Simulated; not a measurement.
Nudged elastic band run: Ti4BS8

Input:

```yaml
crystal:
  lattice:
    - [6.82, 0.0, 0.0]
    - [-3.41, 5.906293, 0.0]
    - [0.0, 0.0, 13.9]
  atoms:
    - { symbol: Ti, position: [0.00124913, 0.00167761, 0.18143716] }
    - { symbol: S, position: [0.35436519, 0.17792467, 0.28962533] }
    - { symbol: S, position: [0.16251059, 0.32429759, 0.07862312] }
    - { symbol: Ti, position: [0.00495994, 0.50337789, 0.17157468] }
    - { symbol: S, position: [0.33448147, 0.6682111, 0.27450669] }
    - { symbol: S, position: [0.16263574, 0.84012631, 0.07859491] }
    - { symbol: Ti, position: [0.49892042, -0.00286994, 0.17142585] }
    - { symbol: S, position: [0.82414388, 0.17792713, 0.28963589] }
    - { symbol: S, position: [0.66786945, 0.33494912, 0.07410735] }
    - { symbol: Ti, position: [0.49905328, 0.50345935, 0.17149671] }
    - { symbol: S, position: [0.82390552, 0.64723209, 0.2896825] }
    - { symbol: S, position: [0.67821177, 0.84013007, 0.07856102] }
    - { symbol: B, position: [0.66729771, 0.33406141, 0.28454138] }
basis:
  ecutwfc: 420.0
kpoints:
  mp_grid: { grid: [4, 4, 1] }
hamiltonian:
  xc: lda
scf:
  occupations: { method: fermi_dirac, width: 0.05 }
  lower_state_search: "off"
neb:
  images: 7
  f_tol: 0.03
  initial_path: idpp
  max_iterations: 80
  final_atoms:
    - { symbol: Ti, position: [0.00495995, 0.00337791, 0.17157468] }
    - { symbol: S, position: [0.33448148, 0.16821112, 0.27450669] }
    - { symbol: S, position: [0.16263575, 0.34012633, 0.07859491] }
    - { symbol: Ti, position: [0.00124914, 0.50167763, 0.18143716] }
    - { symbol: S, position: [0.3543652, 0.67792469, 0.28962533] }
    - { symbol: S, position: [0.1625106, 0.82429761, 0.07862312] }
    - { symbol: Ti, position: [0.49905329, 0.00345937, 0.17149671] }
    - { symbol: S, position: [0.82390553, 0.14723211, 0.2896825] }
    - { symbol: S, position: [0.67821178, 0.34013009, 0.07856102] }
    - { symbol: Ti, position: [0.49892043, 0.49713008, 0.17142585] }
    - { symbol: S, position: [0.82414389, 0.67792715, 0.28963589] }
    - { symbol: S, position: [0.66786946, 0.83494914, 0.07410735] }
    - { symbol: B, position: [0.66729772, 0.83406143, 0.28454138] }
  order_check: true
```

Launched with:

```bash
$ dft run input.yaml --threads 4 --pin off --max-ram 10240MiB --backend cpu --events-out ev --progress --plain --runs-dir out
```

Output, in part (warnings, iteration lines):

```
NEB end point (image 0): max|allowed force component| = 2.500e-2 eV/Å (the criterion of neb.relax_end_points is 1.000e-2)
NEB end point (image 8): max|allowed force component| = 2.500e-2 eV/Å (the criterion of neb.relax_end_points is 1.000e-2)
NEB iter   1: max|band force component| = 2.186e0 eV/Å  barrier→ = 3.2753 eV  barrier← = 3.2753 eV  Δτ_max = 0.2000 Å  (77 SCF iters)
NEB iter   2: max|band force component| = 2.007e0 eV/Å  barrier→ = 2.6171 eV  barrier← = 2.6171 eV  Δτ_max = 0.2000 Å  (61 SCF iters)
NEB iter   3: max|band force component| = 1.649e0 eV/Å  barrier→ = 2.1606 eV  barrier← = 2.1606 eV  Δτ_max = 0.2000 Å  (58 SCF iters)
NEB iter   4: max|band force component| = 5.010e0 eV/Å  barrier→ = 1.4958 eV  barrier← = 1.4958 eV  Δτ_max = 0.1030 Å  (56 SCF iters)
NEB iter   5: max|band force component| = 2.177e0 eV/Å  barrier→ = 1.1132 eV  barrier← = 1.1132 eV  Δτ_max = 0.2000 Å  (52 SCF iters)
NEB iter   6: max|band force component| = 1.708e0 eV/Å  barrier→ = 1.0392 eV  barrier← = 1.0392 eV  Δτ_max = 0.2000 Å  (56 SCF iters)
NEB iter   7: max|band force component| = 1.896e0 eV/Å  barrier→ = 1.0171 eV  barrier← = 1.0171 eV  Δτ_max = 0.0945 Å  (54 SCF iters)
NEB iter   8: max|band force component| = 4.360e-1 eV/Å  barrier→ = 1.0043 eV  barrier← = 1.0043 eV  CI = image 6  Δτ_max = 0.0558 Å  (47 SCF iters)
[... lines left out ...]
NEB iter  26: max|band force component| = 1.045e-1 eV/Å  barrier→ = 0.8555 eV  barrier← = 0.8555 eV  CI = image 6  Δτ_max = 0.0241 Å  (48 SCF iters)
NEB iter  27: max|band force component| = 5.845e-2 eV/Å  barrier→ = 0.8547 eV  barrier← = 0.8547 eV  CI = image 6  Δτ_max = 0.0119 Å  (42 SCF iters)
```

The forces met the threshold. The profile has 2 maxima (images 2, 6) with wells between them (image 4): this band takes more than one step, which may be the mechanism or a detour left from its start path. By the program's own check the climbing image is a first-order saddle point (lowest curvatures found: -1.02 and 1.02 eV/Å²). Limits of this set-up: coarse k mesh, slab without dipole correction, odd electron count without spin.

Final band (atoms are numbered from 1 in the order of the input):

| image | path coordinate (Å) | energy (eV) | S2–B13 (Å) | Ti4–B13 (Å) | Ti1–B13 (Å) |
| --- | --- | --- | --- | --- | --- |
| 0 | 0.00 | 0.00 | 1.85 | 2.54 | 4.19 |
| 1 | 0.73 | 0.76 | 1.76 | 2.93 | 3.90 |
| 2 | 1.46 | 0.78 | 1.75 | 3.36 | 3.62 |
| 3 | 2.19 | 0.17 | 1.82 | 3.74 | 3.61 |
| 4 | 2.93 | 0.05 | 1.85 | 3.75 | 3.79 |
| 5 | 3.66 | 0.59 | 2.24 | 3.60 | 3.54 |
| 6 | 4.39 | 0.85 | 3.09 | 3.78 | 3.07 |
| 7 | 4.94 | 0.52 | 3.54 | 3.98 | 2.83 |
| 8 | 5.50 | 0.00 | 3.94 | 4.19 | 2.54 |

Run time: 9.1 min on 4 threads of AMD EPYC 9R45 96-Core Processor (Zen 5), on a shared host, peak memory 3 GiB.
